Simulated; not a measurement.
Reactions of CH7B2ClSi (`CBB([SiH3])Cl`).

Isolated molecules relaxed with PBE0-D4/def2-TZVP; ΔE leaves out vibrations. CBS: MP2 limit from def2 TZ/QZ plus the TZ coupled-cluster correction, frozen cores. This one scheme is used for every species. Functionals use def2-TZVPP. For Se outer-core shells are correlated without core-valence functions, which leaves a few kJ/mol of doubt a bond. Scalar relativity is left out up to krypton. One conformer a species, not always the lowest.

| reaction | PBE0-D4 (eV) | HF/CBS(def2) (eV) |
| --- | --- | --- |
| `CBB([SiH3])Cl` + `O[SiH2][SiH3]` → `CBO[SiH2][SiH3]` + `[SiH3]BCl` | -1.42 | -1.67 |
| `CBB([SiH3])Cl` + H₂Se → `[SiH3]B(Cl)[SeH]` + `BC` | -0.87 | -0.84 |
| `CBB([SiH3])Cl` + CH₄ → `CBB(C)[SiH3]` + HCl | 0.92 | 1.05 |
| `CBB([SiH3])Cl` + H₂S → `CBS` + `[SiH3]BCl` | -1.03 | -1.08 |

**Question.** Give the CCSD(T)/CBS values in the same order. (Best estimate.)

**Answer.** Computed: -1.52, -0.94, 0.96, -1.07 eV.

Largest T1 diagnostic: 0.014, for `[SiH3]BCl`.

Wall times of runs on species here: PBE0-D4/def2-TZVP vibrational analysis (9 runs), 1.5 s to 4.1 min each. They ran on 2 to 4 threads of AMD EPYC 7R13 or Arm Neoverse V1 (where recorded). Some shared hosts; development build.
